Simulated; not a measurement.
C11H6MoO3⁻, that is Mo(C6H5CCH)(CO)3 with one electron more. The state is a doublet with charge -1. Geometry PBE-D4/def2-SVP, that of the neutral singlet; atoms count from 1.

```xyz
21

Mo   -0.4386    0.1130    0.8246
C     0.9217   -0.3218   -1.0793
C     2.2122   -0.9272   -1.1344
C     3.3239   -1.4350   -1.2187
C    -0.2727   -1.1084   -1.1726
C    -1.5640   -0.4859   -1.1686
C    -1.6725    0.9185   -1.0089
C    -0.4892    1.7260   -0.9014
C     0.7870    1.1138   -0.9055
H     4.3053   -1.8861   -1.2707
H    -0.1852   -2.1988   -1.2677
H    -2.4669   -1.1061   -1.2472
H    -2.6629    1.3922   -0.9688
H    -0.5748    2.8135   -0.7754
H     1.6957    1.7202   -0.7963
C    -0.9261   -1.5053    1.8437
O    -1.2165   -2.4797    2.4187
C    -1.5592    1.1222    2.0939
O    -2.2374    1.7359    2.8210
C     1.0564    0.3340    2.0957
O     1.9639    0.4651    2.8182
```

In the def2 sets Mo takes a core potential; there is no spin–orbit coupling. Single mean-field runs in def2-TZVP are fitted with def2-universal-jkfit. The highest occupied level of the charge -1 doublet lies above zero (up to 0.72 eV). By energy differences its removal costs 0.72 eV (vertical, to the charge 0 singlet, at PBE0-D4/def2-TZVP); self-interaction error and the lack of diffuse functions both raise the level.

Question: Estimate the Mulliken populations from the PBE0/def2-TZVP orbitals of the program.

Answer: 
```
atom  charge (e)  spin (α − β)  d electrons
 Mo1        0.35         -0.06         4.71
  C2        0.01          0.24            –
  C3        0.02         -0.09            –
  C4       -0.33          0.27            –
  C5       -0.22          0.15            –
  C6       -0.20          0.00            –
  C7       -0.18          0.28            –
  C8       -0.20          0.01            –
  C9       -0.18          0.06            –
 H10        0.13         -0.01            –
 H11        0.10         -0.01            –
 H12        0.09          0.00            –
 H13        0.08         -0.02            –
 H14        0.09          0.00            –
 H15        0.10          0.00            –
 C16        0.01          0.01            –
 O17       -0.22          0.00            –
 C18       -0.01          0.04            –
 O19       -0.23          0.02            –
 C20        0.01          0.08            –
 O21       -0.23          0.04            –
```
Mulliken values and Mayer orders depend strongly on the basis.

Question: Where does the spin sit?

Answer: Summed by element: Mo -0.06, C 1.05, H -0.05, O 0.06, of 1 unpaired in all. Largest on single atoms: C7 0.28, C4 0.27, C2 0.24.

Question: And the Mayer bond orders between bonded heavy atoms (over 0.3)?

Answer: Mo1–C5 0.33 (2.35 Å); Mo1–C6 0.31 (2.37 Å); Mo1–C8 0.33 (2.36 Å); Mo1–C9 0.35 (2.34 Å); Mo1–C16 1.24 (1.97 Å); Mo1–C18 1.27 (1.97 Å); Mo1–C20 1.27 (1.97 Å); C2–C3 1.38 (1.43 Å); C2–C5 1.03 (1.43 Å); C2–C9 0.99 (1.45 Å); C3–C4 2.51 (1.23 Å); C5–C6 1.29 (1.43 Å); C6–C7 1.20 (1.42 Å); C7–C8 1.07 (1.44 Å); C8–C9 1.41 (1.42 Å); C16–O17 2.10 (1.17 Å); C18–O19 2.08 (1.17 Å); C20–O21 2.09 (1.17 Å).
